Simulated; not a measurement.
Reactions of CH6AlFSSi, SMILES `[F][AlH][CH2][SiH2]S`.

Computed with an electronic-structure code on PBE0-D4/def2-TZVP structures; ΔE is electronic, products minus reactants. CCSD(T)/CBS adds triple-zeta CCSD(T) − MP2 to the extrapolated MP2 energy (def2 sets, frozen cores). This one scheme is used for every species. Double bonds are as drawn, so ΔE can hold a change between cis and trans. Elements past krypton have def2 core potentials. For Br, Se, Sn outer-core shells are correlated without core-valence functions, which leaves a few kJ/mol of doubt a bond. Scalar relativity is left out up to krypton. Each species was taken in one conformer, which may not be the lowest. Close contacts that the SMILES don't draw, and that count in the energies: S···Al 2.56 Å in `[F][AlH][CH2][SiH2]S`.

| reaction | CCSD(T)/CBS(def2) (kJ/mol) |
| --- | --- |
| `[F][AlH][CH2][SiH2]S` + `CCl` → `[SiH3]S` + `[F][AlH][CH2]CCl` | 94 |
| `[F][AlH][CH2][SiH2]S` + `BBr` → `[F][AlH][Br]` + `BC[SiH2]S` | -44 |
| `[F][AlH][CH2][SiH2]S` + `[CH3][SnH2][F]` → `[CH3][SnH2][SiH2]S` + `F[CH2][AlH][F]` | 213 |
| `[F][AlH][CH2][SiH2]S` + `N/C=C\N` → `N/C=[CH]/[AlH][F]` + `NC[SiH2]S` | ? |
| `[F][AlH][CH2][SiH2]S` + HCl → `S[SiH2]CCl` + `[F][AlH2]` | 127 |
| `[F][AlH][CH2][SiH2]S` + `FCCl` → `S[SiH2]CCl` + `F[CH2][AlH][F]` | 96 |
| `[F][AlH][CH2][SiH2]S` + H₂Se → `S[SiH2]C[SeH]` + `[F][AlH2]` | ? |
| `[F][AlH][CH2][SiH2]S` + `OB(Cl)O[SiH3]` → `O[B](O[SiH3])[AlH][F]` + `S[SiH2]CCl` | 249 |

**Question.** Fill in the missing values. (An estimate is asked.)

**Answer.** The calculation gave: `[F][AlH][CH2][SiH2]S` + `N/C=C\N` → `N/C=[CH]/[AlH][F]` + `NC[SiH2]S`: +56.3 kJ/mol; `[F][AlH][CH2][SiH2]S` + H₂Se → `S[SiH2]C[SeH]` + `[F][AlH2]`: +102.2 kJ/mol.

Largest T1 diagnostic: 0.014, for `O[B](O[SiH3])[AlH][F]`.

Wall times of runs on species here (2 to 12 atoms): PBE0-D4/def2-TZVP relaxation (20 runs), 0.65 to 69 s each; PBE0-D4/def2-TZVP vibrational analysis (17 runs), 1.5 s to 3.4 min each. They ran on 2 to 4 threads of various AMD EPYC, Arm Neoverse and Intel Xeon processors (where recorded). Some hosts were shared with other jobs. The program was a development build.
